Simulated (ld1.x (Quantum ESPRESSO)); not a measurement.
**Building the ultrasoft potential for Se (Z = 34) (LDA (PZ), scalar-relativistic).**

Se (Z = 34), ultrasoft, made with ld1.x (Quantum ESPRESSO) 7.5 (LDA (PZ), scalar-relativistic). Core [Ar], reference 3d10 4s2 4p3 (charge +1). Waves: 4s (bound): rcut 1.30, rcutus 1.40 bohr; 4s channel at 0.05 Ry: rcut 1.30, rcutus 1.40 bohr; 4p (bound): rcut 1.80, rcutus 1.95 bohr; 4p channel at 2.9 Ry: rcut 1.80, rcutus 1.95 bohr; 3d (bound): rcut 0.95, rcutus 1.15 bohr; 3d channel at -4.4 Ry: rcut 0.95, rcutus 1.15 bohr. Local part: all-electron potential smoothed inside 1.45 bohr (lloc = -1). Core correction: Bessel-smoothed model core inside 1.05 bohr. Augmentation charge: PSQ, radius 0.65 bohr.

All-electron outer shells of the reference configuration (LDA (PZ), scalar-relativistic, ld1.x):

```json
{"shell": "3p", "level (eV)": "-163.22", "outermost node (bohr)": "0.21", "outermost maximum (bohr)": "0.50"}
{"shell": "3d", "level (eV)": "-63.88", "outermost node (bohr)": "–", "outermost maximum (bohr)": "0.45"}
{"shell": "4s", "level (eV)": "-27.08", "outermost node (bohr)": "0.70", "outermost maximum (bohr)": "1.49"}
{"shell": "4p", "level (eV)": "-15.59", "outermost node (bohr)": "0.74", "outermost maximum (bohr)": "1.75"}
```

Calculated quality:

| Quantity | Value |
| --- | --- |
| Cutoffs needed | 110 Ry and 180 Ry (the cutoffs (Ry, on a coarse ladder) from which the occupation-weighted sum of valence levels, in a spherical-Bessel basis at the reference potential, stays within 10 and 1 mRy of its value at 400 Ry) |
| Ghost test | no extra level below or beside the all-electron valence levels (s, p, d, f tested) (spherical-Bessel basis up to 400 Ry, 20 bohr box) |
| Largest excitation error | -287 meV (all-electron minus pseudo) for 3d9 4s2 4p4, out of 7 test configurations |
| Lowest eigenvalue of the overlap operator | 0.47 (s channel) |
| Density cutoff estimated by the generator | 892 Ry |

Generation and tests took about 1.9 s on one core of a shared server CPU.
